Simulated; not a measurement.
Problem. Charge is removed step by step from the 5d down level of Tl+, starting from [Xe] 4f14 5d(up 5, down 5) 6s2. Method: non-relativistic Kohn-Sham, r2SCAN, spin-polarised, spherical densities, point nucleus; meta-GGA in the generalised Kohn-Sham scheme; relativity is left out, which matters for an element this heavy; computed with a radial shooting solver on a logarithmic mesh with Libxc functionals. At the starting occupation the eigenvalue is -25.952 eV. Estimate the energy to remove one whole electron from this level, the eigenvalue at the end, and how far E(n) bends from a straight line.

Solution. Delta-SCF 32.417 eV; final eigenvalue -39.072 eV; the deviation from the straight line is -1.641 eV at 0.5 electron removed, the largest on the grid computed. Slater's transition state (half an electron removed) gives 32.370 eV. Integrating minus the eigenvalue over the occupation (Janak's theorem) gives 32.417 eV. The mean slope of the eigenvalue, de/dn, is 13.1 eV per electron.

Timing: 5 timed runs behind this needed 0.28 to 0.3 s of wall time each (median 0.3 s), on one thread (processor not recorded).
